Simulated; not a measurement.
Abridged output of a molecular run:

```
Functional definition: HF
1765 factors; integrals over basis functions are off by at most 1.0e-3 eV
mean field evaluation 1: about -13042.2016 eV, gradient 4.8e1 eV
mean field evaluation 2: about -13042.4473 eV, gradient 4.8e1 eV
mean field evaluation 4: about -13047.8360 eV, gradient 4.4e0 eV
mean field evaluation 8: about -13047.9093 eV, gradient 2.5e-1 eV
mean field -13047.90960689 eV, -479.5018338624 hartree, gradient 2.8e-6 eV, S^2 0.000000; 0 other end points of the search recorded, 0 dependent functions left out
9 core orbitals not correlated: weight in the atoms' cores, before any rotation towards them, 1.000 or more for the frozen orbitals, at most 0.000 for the correlated occupied ones
reference -13047.90960689 eV, -479.5018338624 hartree; 16, 16 occupied and 281, 281 virtual orbitals, 1765 factors
second order -24.84654376 eV of doubles, -0.00000000 eV of singles
cycle   1  -25.59918875 eV  change   -7.5e-1 eV  update   9.6e-2
cycle   2  -26.20275527 eV  change   -6.0e-1 eV  update   2.7e-2
cycle   3  -26.29514626 eV  change   -9.2e-2 eV  update   1.1e-2
cycle   4  -26.28829767 eV  change    6.8e-3 eV  update   2.7e-3
cycle   5  -26.28864201 eV  change   -3.4e-4 eV  update   1.2e-3
cycle   6  -26.28876880 eV  change   -1.3e-4 eV  update   3.1e-4
cycle   7  -26.28860469 eV  change    1.6e-4 eV  update   1.2e-4
cycle   8  -26.28858746 eV  change    1.7e-5 eV  update   3.9e-5
perturbative correction -1.00158085 eV, -0.0368074175 hartree
Total energy: -13075.19977520 eV, -480.5047290500 hartree
```

Its atoms:

Cartesian coordinates in Å:
```
C -0.459 -1.843 0.303
C 0.364 -0.568 0.265
N 1.089 -0.479 -1.004
Si -0.735 0.964 0.338
N 0.147 2.345 -0.205
H -1.155 -1.880 -0.539
H 0.184 -2.728 0.245
H -1.035 -1.919 1.230
H 1.036 -0.564 1.141
H 1.652 -1.308 -1.156
H 1.717 0.316 -0.991
H -1.154 1.250 1.740
H -1.948 0.683 -0.486
H 0.071 3.207 0.309
H 0.225 2.525 -1.193
```

Task: Which basis set was used?
A. cc-pV(Q+d)Z
B. cc-pV(D+d)Z
C. def2-SVPD
D. def2-TZVPP

Result: D. It gives 306 functions.

Task: Write the keys of the input that set method, charge and spin (a neutral closed shell needs none for the last two).

Result: 
```yaml
correlation: {method: ccsd_t}
```

Wall-clock time of a run on this molecule (15 atoms): CCSD(T)/def2-TZVPP single point, 12 min. It ran on 4 threads of Arm Neoverse V2. The host was shared, and the program was a development build.
